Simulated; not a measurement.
Exchange energies: the exact (Fock) value of the Kohn-Sham orbitals and density-functional approximations, as 100 (|E| - |E exact|)/|E exact|, negative where the magnitude is too small. Species: Cm3+ [Rn] 5f7; Ni27+ 1s1; Fr4+ [Hg] 6p3; Ga3+ [Ar] 3d10; Ne3+ [He] 2s2 2p3. Calculated with a radial shooting solver on a logarithmic mesh with Libxc functionals: non-relativistic Kohn-Sham, exchange-only LDA, spin-polarised, spherical densities, point nucleus. Every spin shell is full or empty, so the densities are truly spherical. Functionals are evaluated on that one density, not self-consistently.

functional           Cm3+     Ni27+      Fr4+      Ga3+      Ne3+
exact (hartree)  -461.748  -8.73249  -393.108  -72.6511  -10.4362
LDA                 -3.51    -14.22     -3.70     -5.77    -10.13
revPBE              -0.26     -0.62     -0.29     -0.04     -0.10
PW86                -0.46     -0.35     -0.45     +0.27     +0.43
OPTX                +2.10     -0.60     +1.96     +0.94     -0.08
SOGGA               -1.68     -6.55     -1.78     -2.53     -4.46
G96                 +0.47     -0.40     +0.44     +0.48     -0.10
APBE                +0.20     -0.55     +0.19     +0.62     +0.43
TPSS                -0.48     +0.01     -0.48     +0.13     +0.25
revTPSS             -0.89     0.00     -0.93     -0.60     -0.22
SCAN                +0.01     +0.01     +0.01     +0.34     +0.05
r2SCAN              -0.23     +0.01     -0.22     +0.10     -0.12
TASK                -1.69     +0.01     -1.78     -2.43     -2.59
MVS                 +0.03     +0.01     +0.04     +0.13     -0.33

Cost: 5 timed runs behind this took 0.05 to 0.33 s of wall time each (median 0.18 s), on one thread of Intel Xeon Platinum 8375C. The hosts were shared with other jobs, which can slow a run.
